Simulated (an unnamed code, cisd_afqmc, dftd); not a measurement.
System: C$_{4}$H$_{8}$S, charge 0, singlet. C4H8S (thiolane, SMILES C1CCSC1).
B3LYP-D3(BJ)/def2-TZVP minimum from the unnamed code:
```
C
H 1 1.0921
H 1 1.0929 2 107.73
C 1 1.5270 2 111.12 3 -120.15
H 4 1.0886 1 112.65 2 81.05
H 4 1.0903 5 108.60 1 123.70
C 1 1.5277 2 112.10 3 120.67
H 7 1.0921 1 112.10 2 -67.52
H 7 1.0929 8 107.73 1 -120.67
C 7 1.5270 8 111.12 9 -120.15
H 10 1.0886 7 112.65 8 81.05
H 10 1.0903 11 108.60 7 123.70
S 10 1.8400 11 109.00 12 118.73
```
Charge 0, spin multiplicity 1.

Property: enthalpy of formation at 298 K (by atomisation, with harmonic B3LYP-D3(BJ) thermal terms and the atoms' measured values of the G2/97 table; no spin-orbit terms), in kcal/mol. Radicals and triplets start from unrestricted determinants; spin-orbit coupling is neglected. Cores are frozen in correlated methods. No relativity. The Monte Carlo rows (phaseless AFQMC, CISD trial, step 0.005/hartree) carry one-sigma bars that omit the constraint's bias. Outlying blocks are dropped, and bars are widened where a walk drifts. Over all cases where full CI ran beside it in this data, AFQMC minus full CI had a median of +0.1 mEh and passed +0.4 mEh in a tenth of the cases. CBS(X,Y): correlation extrapolated as X^-3, Hartree-Fock from the larger set. A bracket is a step between two methods taken in the basis named. Double hybrids freeze cores in their MP2 part. For partners of very few electrons the exact lower level stands in for a higher one.

Measured: -8.2 kcal/mol, -34.1 kJ/mol (CRC Handbook, as tabulated in the package chemicals); atomic spin-orbit terms, which the calculations lack, would raise the computed values.

```
level                                                                                  program  enthalpy of formation at 298 K (kcal/mol)  error against that value
-------------------------------------------------------------------------  -------------------  -----------------------------------------  ------------------------
HF/cc-pV(D+d)Z                                                                         unnamed                                      321.1                     329.3
HF/cc-pV(T+d)Z                                                                         unnamed                                      307.4                     315.6
PBE-D4/def2-TZVPD                                                              unnamed + dftd4                                      -34.1                     -25.9
r2SCAN-D3(BJ)/def2-TZVPD                                                       unnamed + dftd3                                      -10.4                      -2.2
B3LYP/def2-TZVPD                                                                       unnamed                                        6.9                      15.1
PBE0-D3(BJ)/def2-TZVPD                                                         unnamed + dftd3                                      -19.6                     -11.4
PBE0-D4/def2-TZVPD                                                             unnamed + dftd4                                      -19.1                     -10.9
r2SCANh-D4/def2-TZVPD                                                          unnamed + dftd4                                       -5.3                       2.9
CAM-B3LYP-D4/def2-TZVPD                                                        unnamed + dftd4                                       -8.4                      -0.2
B2GP-PLYP-D3(BJ)/def2-TZVPD                                                    unnamed + dftd3                                        7.8                      16.0
MP2/cc-pV(Q+d)Z                                                                        unnamed                                      -11.5                      -3.3
AFQMC/CISD/cc-pV(T+d)Z                                                              cisd_afqmc                                 21.2 ± 0.5                      29.4
CCSD(T)/CBS(cc-pV(T+d)Z,cc-pV(Q+d)Z) + [AFQMC/CISD - CCSD(T)]/cc-pV(T+d)Z  unnamed + cisd_afqmc                                 -7.3 ± 0.5                       0.9
```
